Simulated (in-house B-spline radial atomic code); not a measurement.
Sn¹⁷⁺. Computed with a B-spline radial atomic code. Model: all-electron spherical atom, spin shells full or empty, radial basis limit, no spin-orbit coupling: exact exchange with a local potential (Slater, KLI or optimised effective potential, whose far tail is KLI's), no correlation.

Exchange potential has not reached -1/r at the last radius.

The run also made RPA and GW results, which its time includes.

The Slater potential averages the orbital exchange potentials with the orbital densities as weights, KLI adds orbital constants, and the optimised effective potential minimises the exact-exchange energy among local potentials. So their energies lie above Hartree-Fock in the order OEP, KLI, Slater. All fall off as −1/r, unlike LDA and GGA exchange.

Command:
```bash
python run_gw.py task.json out
```
Settings (lengths in bohr, energies in hartree):
```
Z                      50
electrons              33
configuration          [Ar] 3d10 4s2 4p3
hamiltonian            nr
method                 slater
lmax                   9
spin_polarised         True
box_radius             4.58
intervals              67
```

Cost of the run: 7.5 s on 1 thread of Arm Neoverse N1, on a shared host.

Given: hamiltonian non-relativistic; mean-field start Slater potential.

Computed: energy above Hartree-Fock 262.64 millihartree; virial ratio -E/T less 1 -0.009644.

| radius (bohr) | r times exchange potential up (hartree bohr) | r times exchange potential down (hartree bohr) |
| --- | --- | --- |
| 0.001 | -0.051976 | -0.051979 |
| 0.00122 | -0.06336 | -0.063364 |
| 0.0015 | -0.077808 | -0.077812 |
| 0.00183 | -0.094769 | -0.094774 |
| 0.00224 | -0.11571 | -0.11571 |
| 0.00274 | -0.14103 | -0.14103 |
| 0.00335 | -0.17153 | -0.17154 |
| 0.0041 | -0.20836 | -0.20837 |
| 0.00502 | -0.25242 | -0.25243 |
| 0.00614 | -0.30416 | -0.30417 |
| 0.00752 | -0.36483 | -0.36483 |
| 0.0092 | -0.43378 | -0.43377 |
| 0.0113 | ? | ? |
| 0.0138 | -0.59406 | -0.59399 |
| 0.0168 | ? | ? |
| 0.0206 | -0.7587 | -0.75856 |
| 0.0252 | -0.82792 | -0.82772 |
| 0.0309 | -0.876 | -0.87554 |
| 0.0378 | -0.89765 | -0.89605 |
| 0.0462 | -0.91319 | -0.90894 |
| 0.0565 | -0.96839 | -0.96126 |
| 0.0692 | -1.0841 | -1.076 |
| 0.0846 | -1.2288 | -1.2218 |
| 0.104 | -1.3587 | -1.3543 |
| 0.127 | -1.4222 | -1.4217 |
| 0.155 | -1.4111 | -1.4121 |
| 0.19 | -1.4231 | -1.4104 |
| 0.232 | -1.571 | -1.5399 |
| 0.284 | -1.7651 | -1.7314 |
| 0.347 | -1.8691 | -1.8488 |
| 0.425 | -1.8113 | -1.8275 |
| 0.52 | -1.5752 | -1.6368 |
| 0.636 | -1.4505 | -1.2905 |
| 0.778 | -1.504 | -1.0593 |
| 0.952 | -1.512 | -1.0092 |
| 1.17 | -1.4396 | -1.0034 |
| 1.43 | -1.3436 | -1.0015 |

Question: What belongs in the row 0.0113?

Answer: r times exchange potential up (hartree bohr): -0.51213; r times exchange potential down (hartree bohr): -0.5121.

Question: What belongs in the row 0.0168?

Answer: r times exchange potential up (hartree bohr): -0.67671; r times exchange potential down (hartree bohr): -0.67661.

| occupied | level (hartree) | Hartree-Fock level (hartree) |
| --- | --- | --- |
| 1s up | -1053.2 | -1057.7 |
| 1s down | -1053.2 | -1057.6 |
| 2s up | -171.25 | -173.22 |
| 2s down | -171.21 | -173.17 |
| 2p up | -161.85 | -162.79 |
| 2p down | -161.79 | -162.69 |
| 3s up | ? | ? |
| 3s down | -46.397 | -47.024 |
| 3p up | -42.478 | -42.778 |
| 3p down | ? | ? |
| 3d up | -35.093 | -34.776 |
| 3d down | -35.033 | -34.693 |
| 4s up | -19.044 | -19.068 |
| 4s down | -18.68 | -18.259 |
| 4p up | -17.551 | -17.249 |

Question: What belongs in the row 3s up?

Answer: level (hartree): -46.447; Hartree-Fock level (hartree): -47.138.

Question: What belongs in the row 3p down?

Answer: level (hartree): -42.421; Hartree-Fock level (hartree): -42.614.

```tsv
empty	level (hartree)
4p down	-17.185
4d up	-14.944
4d down	-14.588
4f up	-12.002
4f down	-11.695
5s up	?
5s down	-10.228
5p up	?
5p down	-9.5797
5d up	-8.6657
```

Question: What belongs in the row 5s up?

Answer: level (hartree): -10.461.

Question: What belongs in the row 5p up?

Answer: level (hartree): -9.8011.

The highest level, 4p up, differs from Hartree-Fock by -8.2 eV and the deepest, 1s up, by +121 eV: the Slater potential lacks the response part and is deeper than the optimised one throughout, so the top level comes too deep.
